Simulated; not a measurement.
Consider the silylene loss: `COB(S)O[SiH3]` → `COB(O)S` + `[SiH2]`.

Isolated molecules relaxed with PBE0-D4/def2-TZVP; ΔE leaves out vibrations. CBS: MP2 limit from def2 TZ/QZ plus the TZ coupled-cluster correction, frozen cores. This one scheme is used for every species. Functionals use def2-TZVPP. Each species was taken in one conformer, which may not be the lowest.

```tsv
level	ΔE (kJ/mol)
r2SCAN-D4	338.8
ωB97X-V	330.6
HF/def2-TZVPP	319.6
CCSD(T)/def2-TZVPP	315.1
```

(1) What does CCSD(T)/CBS give? (Estimate.)

Largest T1 diagnostic among the species: 0.014.

Results:

(1) The program gave: +322.2 kJ/mol. The listed levels differ from it by 16.6, 8.4, -2.6, -7.1 kJ/mol.

The D4 term adds +13.4 kJ/mol with B3LYP and +7.6 kJ/mol with PBE0; it sums over pairs of atoms, weighted by their polarisabilities, and B3LYP, whose exchange is more repulsive, gets the larger term. From PBE to PBE0 (25 % exact exchange), in def2-TZVPP and without D4, ΔE moves by +13.3 kJ/mol.

B3LYP here is the variant with VWN-RPA as its local correlation; programs differ in this.

CCSD(T)/CBS has its own doubt, a few kJ/mol and more with outer-core shells, so smaller differences from it don't rank the levels.

Wall-clock times of runs on species here (3 to 13 atoms): PBE0-D4/def2-TZVP vibrational analysis, 0.9 s on 2 threads; PBE0-D4/def2-TZVP relaxation (3 runs), 1.3 to 85 s each on 2 threads, plus one NVIDIA H100 GPU for 2 of the runs. The processor was AMD EPYC 7R13 (where recorded). Some hosts and some GPUs were shared, so the times are rough. The program was a development build.
